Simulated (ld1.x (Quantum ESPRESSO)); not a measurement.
# Wu–Cohen RRKJ dataset for Cm, fully relativistic all-electron reference.

Cm, norm-conserving RRKJ (Kleinman–Bylander form), made with ld1.x (Quantum ESPRESSO) 7.5 (Wu–Cohen, fully relativistic). Core [Xe] 4f14 5d10 6s2, reference 5f7 6p6 6d1 7s1 7p0 (charge +1). Waves: 7s (bound): rc 3.30 bohr; 6p (bound): rc 2.40 bohr; 5f (bound): rc 1.50 bohr; 6d (bound): rc 3.50 bohr. Local part: the d channel. Core correction: none. rho0 = 0.01.

Open shells are filled in proportion to 2j + 1 (rel_dist='average').

Calculated quality:

| Item | Value |
| --- | --- |
| Cutoffs needed | 90 Ry and 120 Ry (the cutoffs (Ry, on a coarse ladder) from which the occupation-weighted sum of valence levels, in a spherical-Bessel basis at the reference potential, stays within 10 and 1 mRy of its value at 400 Ry) |
| Ghost test | ghost state, extra bound levels that the all-electron valence spectrum of the same l lacks: s at -14.8 eV; a true bound ghost makes a file unfit for plane-wave use (spherical-Bessel basis up to 400 Ry, 20 bohr box) |
| Configuration tests | 1 of 7 tests not solved or not reliable; not counted: 5f8 6p6 6d0 7s1 7p0 (solver errors, printed error -1814 eV) |

Note: ghost state, extra bound levels that the all-electron valence spectrum of the same l lacks: s at -14.8 eV. A true bound ghost makes a file unfit for plane-wave use. The potential misses its own reference levels by up to 0.4 eV.

Generation and tests took about 6.9 s on one core of a shared server CPU.
